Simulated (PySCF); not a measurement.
Molecule: `InChI=1S/C3ClF3O/c4-2(1-8)3(5,6)7`.

Bonds (- single, = double, # triple, : aromatic): O1=C2, C2=C3, C3-Cl4, C3-C5, C5-F6, C5-F7, C5-F8.

Frames of a GFN2-xTB Langevin trajectory at 200 K; GIAO PBE0/pcSseg-1 shieldings in PySCF, gas phase, non-relativistic; equivalent atoms averaged within each frame.

δ = σ(ref) − σ, references computed at the same level: H2O for ¹⁷O (336.08 ppm); ¹³C (186.93 ppm) vs TMS; HCl for ³⁵Cl (949.78 ppm); CFCl3 for ¹⁹F (170.95 ppm). The references are static minima.

Problem. How do the shifts (ppm) fluctuate along the trajectory?

Solution. 
| time (fs) | O1 | C2 | C5 | C3 | Cl4 | F6/F7/F8 |
| --- | --- | --- | --- | --- | --- | --- |
| 250 | 472.6 | 213.4 | 142.1 | 63.5 | 103 | -46.3 |
| 425 | 459.5 | 207.9 | 132.6 | 59.9 | 89 | -67.1 |
| 625 | 474.0 | 208.6 | 133.2 | 59.8 | 109 | -60.0 |
| 800 | 426.2 | 196.1 | 136.3 | 55.5 | 73 | -65.8 |
| 1000 | 486.4 | 219.9 | 141.6 | 62.7 | 9 | -62.3 |
| mean of frames | 463.7 | 209.2 | 137.2 | 60.3 | 77 | -60.3 |
| standard deviation | 23.0 | 8.8 | 4.5 | 3.2 | 40 | 8.3 |

5 frames give an uncertainty of the mean of about the standard deviation over 2.2 at best, since frames this close in time may not be independent; classical motion lacks zero-point vibration, and the reference would need the same averaging.

Time and hardware: 5 timed runs behind this (PBE0/pcSseg-1 NMR shielding; inputs of 8 atoms) took 20 to 21 s of wall time each (median 20 s), on one thread of Arm Neoverse N1. The hosts were shared, so the times are rough.
